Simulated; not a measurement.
Reactions of BFGeH4O (`O[B](F)[GeH3]`).

Calculated with an electronic-structure code (gas phase, PBE0-D4/def2-TZVP geometries, no zero-point term in ΔE). CCSD(T)/CBS is the MP2 limit (def2-TZVPP, def2-QZVPP) plus CCSD(T) − MP2 in def2-TZVPP, frozen cores. This one scheme is used for every species. For Ge outer-core shells are correlated without core-valence functions, which leaves a few kJ/mol of doubt a bond. Scalar relativity is left out up to krypton. One conformer a species, not always the lowest.

Question: Order these by ΔE at CCSD(T)/CBS, lowest first. (Best estimate.)
A. `O[B](F)[GeH3]` + `CCB(S)Cl` → `F[B](Cl)[GeH3]` + `CCB(O)S`
B. `O[B](F)[GeH3]` + `FC(F)(F)C1=CC(C(F)(F)F)=[O+][Al-]([Cl])([Cl])[O]1` → `O[B-]1(F)OC(C(F)(F)F)=CC(C(F)(F)F)=[O+]1` + `[Cl][Al]([Cl])[GeH3]`
C. `O[B](F)[GeH3]` + `CCl` → `O[B]([GeH3])CCl` + H–F
D. `O[B](F)[GeH3]` + `FC(F)Cl` → `O[BH][GeH3]` + `FC(F)(F)Cl`
E. `O[B](F)[GeH3]` + `C1=CN1` → `[GeH3][N]1C=C1` + `OBF`

Answer: E (0.00 eV), A (+0.18 eV), B (+1.08 eV), C (+1.44 eV), D (+2.02 eV).

Largest T1 diagnostic: 0.015, for `O[B-]1(F)OC(C(F)(F)F)=CC(C(F)(F)F)=[O+]1`.

Wall-clock times of runs on species here: CCSD(T)/def2-TZVPP single point (16 runs), 0.25 s to 4.5 min each. They ran on 2 to 11 threads of various AMD EPYC, Arm Neoverse and Intel Xeon processors (where recorded), plus one NVIDIA H100 GPU for 2 of the runs. Some shared hosts; development build.
